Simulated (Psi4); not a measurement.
FGe, doublet, at a GFN2-xTB geometry.

Input for Psi4:
```
memory 2 GB

molecule {
0 2
Ge   -0.00000000   -0.00000000   -0.40135630
F     0.00000000    0.00000000    1.42704462
}

set {
  basis def2-svp
  reference uks
}

energy('r2scan')
print_variables()
```

Q: What does this run give for the <S^2>, dipole moment, number of basis functions?

A: 
The <S^2> is 0.755 and the dipole moment is 2.01 D. The number of basis functions is 46.

These values belong to the state on which the SCF converged, which isn't shown to be the lowest.
